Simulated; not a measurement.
The numbers below are computed, except where a source is named.
Coulomb parameter of the 5f shell of the uranium ion U+ in the model configuration [Rn] 5f1.5 7s2 7p1.5, as a second difference U = [E(n + 0.25) + E(n - 0.25) - 2 E(n)] / (0.25)^2 with all orbitals relaxed. "Bare": the charge of the atom changes with n. "Screened": the 7p shell takes up the change at fixed total charge, which measures U(5f,5f) + U(7p,7p) - 2 U(5f,7p). Code: a radial shooting solver on a logarithmic mesh with Libxc functionals. Model: Dirac Kohn-Sham, PBE, spin-unpolarised, spherical densities, finite nucleus; open shells are shared between the two j in proportion to 2j + 1; Fermi nuclear charge, rms radius 5.8571 fm.

case,configuration,E - E(n) (eV)
start,[Rn] 5f1.5 7s2 7p1.5,0.000
bare +0.25,[Rn] 5f1.75 7s2 7p1.5,-4.561
bare -0.25,[Rn] 5f1.25 7s2 7p1.5,5.336
screened +0.25,[Rn] 5f1.75 7s2 7p1.25,-2.841
screened -0.25,[Rn] 5f1.25 7s2 7p1.75,3.173

U(bare) = 12.409 eV, U(screened by 7p) = 5.316 eV, against the Slater integral F0(5f,5f) = 18.448 eV with frozen orbitals.

Run times: 5 timed runs behind this took 0.16 s of wall time each, on one thread (processor not recorded).
